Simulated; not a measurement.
Q: Np I, 93 electrons, occupied as [Rn] 5f4 6d1 7s1 7p1 (not the ground configuration). All-electron calculation, Dirac Kohn-Sham, PBE, spin-unpolarised, spherical densities, point nucleus; open shells are shared between the two j in proportion to 2j + 1. Program: a radial shooting solver on a logarithmic mesh with Libxc functionals. Some entries of the table are withheld. Estimate them.

| orbital | occ. | eigenvalue (hartree) | <r^2> (bohr^2) | r(max) (bohr) |
|---|---|---|---|---|
| 1s1/2 | 2 | -4370.981 | 0.0002534 | 0.007950 |
| 2s1/2 | 2 | -819.7030 | 0.003728 | 0.04771 |
| 2p1/2 | 2 | -790.4321 | 0.002565 | 0.03396 |
| 2p3/2 | 4 | -641.8856 | 0.003729 | 0.04303 |
| 3s1/2 | 2 | -207.7072 | 0.02413 | 0.1348 |
| 3p1/2 | 2 | -194.4558 | (1) | 0.1247 |
| 3p3/2 | 4 | -160.1281 | (2) | 0.1427 |
| 3d3/2 | 4 | -139.3389 | 0.02082 | 0.1097 |
| 3d5/2 | 6 | -132.4214 | 0.02244 | 0.1144 |
| 4s1/2 | 2 | -53.33662 | 0.1117 | 0.2998 |
| 4p1/2 | 2 | -47.35679 | 0.1113 | 0.2957 |
| 4p3/2 | 4 | -38.35827 | 0.1386 | 0.3305 |
| 4d3/2 | 4 | -28.89412 | 0.1377 | 0.3181 |
| 4d5/2 | 6 | -27.24594 | 0.1463 | 0.3281 |
| 4f5/2 | 6 | (3) | 0.1392 | 0.2784 |
| 4f7/2 | 8 | (4) | 0.1434 | 0.2827 |
| 5s1/2 | 2 | -11.97253 | 0.4772 | 0.6215 |
| 5p1/2 | 2 | -9.63595 | 0.5178 | 0.6391 |
| 5p3/2 | 4 | -7.47857 | 0.6450 | 0.7110 |
| 5d3/2 | 4 | -4.06879 | 0.8139 | 0.7664 |
| 5d5/2 | 6 | -3.74789 | 0.8685 | 0.7898 |
| 6s1/2 | 2 | -1.87739 | 2.313 | 1.320 |
| 6p1/2 | 2 | -1.19898 | 2.908 | 1.439 |
| 6p3/2 | 4 | -0.84604 | 3.851 | 1.635 |
| 5f5/2 | 1.71429 | -0.22278 | 2.388 | 1.010 |
| 7s1/2 | 1 | -0.18971 | 17.35 | 3.366 |
| 5f7/2 | 2.28571 | -0.18722 | 2.574 | 1.030 |
| 6d3/2 | 0.4 | -0.13535 | 10.65 | 2.257 |
| 6d5/2 | 0.6 | -0.11463 | 12.21 | 2.378 |
| 7p1/2 | 0.333333 | -0.08426 | 30.01 | 4.286 |
| 7p3/2 | 0.666667 | -0.05981 | 41.02 | 5.000 |

A: 
(1) 3p1/2 <r^2> (bohr^2): 0.02167
(2) 3p3/2 <r^2> (bohr^2): 0.02778
(3) 4f5/2 eigenvalue (hartree): -14.80344
(4) 4f7/2 eigenvalue (hartree): -14.36989

Run time: the calculation behind this took 0.34 s of wall time on one thread (processor not recorded).
